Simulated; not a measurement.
**Relaxing a trial structure of CH4AlClSi**

The starting geometry of this gas-phase singlet was optimised with GFN2-xTB.

```tsv
atom	x (Å)	y (Å)	z (Å)
C	0.1685	0.8289	-1.2978
Al	-0.3125	0.3056	1.9512
Cl	0.1860	-0.8148	3.6076
Si	-0.8036	1.7341	0.1171
H	-0.1102	-0.2172	-1.3986
H	-0.0187	1.3082	-2.2558
H	-2.1481	1.0010	-0.0369
H	1.2413	0.8747	-1.1194
```

Problem. Where would you expect an optimisation with PBE0-D3(BJ)/def2-SVP to take it?

Solution. It keeps its bonds.

The energy falls by 0.19 eV over 15 steps:

```json
{"step": "1", "E − E(last) (eV)": "0.192"}
{"step": "3", "E − E(last) (eV)": "0.083"}
{"step": "4", "E − E(last) (eV)": "0.071"}
{"step": "6", "E − E(last) (eV)": "0.031"}
{"step": "7", "E − E(last) (eV)": "0.014"}
{"step": "9", "E − E(last) (eV)": "0.002"}
{"step": "10", "E − E(last) (eV)": "0.001"}
{"step": "12", "E − E(last) (eV)": "0.000"}
{"step": "13", "E − E(last) (eV)": "0.000"}
{"step": "15", "E − E(last) (eV)": "0.000"}
```

Final geometry (Å):

```xyz
8

C     0.1853    0.8460   -1.3910
Al   -0.3506   -0.2013    1.9599
Cl    0.1189   -0.3663    4.0120
Si   -0.6844    1.4122    0.2191
H    -0.1601   -0.1239   -1.7747
H    -0.0461    1.6070   -2.1559
H    -2.1393    1.0243   -0.0268
H     1.2790    0.8226   -1.2753
```

Frequencies at the end are all real (lowest 50 cm⁻¹). Run with an electronic-structure code, 97 s on 1 thread of AMD EPYC (Zen 3), with other jobs on the host.
